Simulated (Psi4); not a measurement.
**MP2, SCS-MP2 and SOS-MP2 from spin components**

System: CHCl2F, singlet, at a GFN2-xTB geometry. Level: MP2/def2-SVP run with Psi4. Sums are taken with unrounded values, so a last digit can differ.

Here is a job for Psi4.
```
memory 2 GB

molecule {
0 1
F    -0.09975657    1.52376514   -0.46190637
C    -0.03256263    0.44836562    0.33744074
Cl    1.48967117   -0.40724182    0.03200189
Cl   -1.42170159   -0.60382484    0.01226244
H    -0.06229788    0.78405318    1.38001924
}

set {
  basis def2-svp
  freeze_core true
}

energy('mp2')
print_variables()
```

It gave an SCF energy of -1056.462364 Eh, a same-spin correlation energy of -0.158248 Eh and an opposite-spin one of -0.431742 Eh.

Q: Work out the MP2, SCS-MP2 (6/5 and 1/3) and SOS-MP2 (1.3 and 0) correlation and total energies.

A: MP2: -0.431742 + (-0.158248) = -0.589990 Eh, total -1057.052354 Eh, as the program printed. SCS-MP2: 1.2 × (-0.431742) + (-0.158248)/3 = -0.570840 Eh, total -1057.033204 Eh. SOS-MP2: 1.3 × (-0.431742) = -0.561264 Eh, total -1057.023629 Eh. Opposite spins carry 73 % of the MP2 correlation; same-spin pairs are already kept apart by exchange.
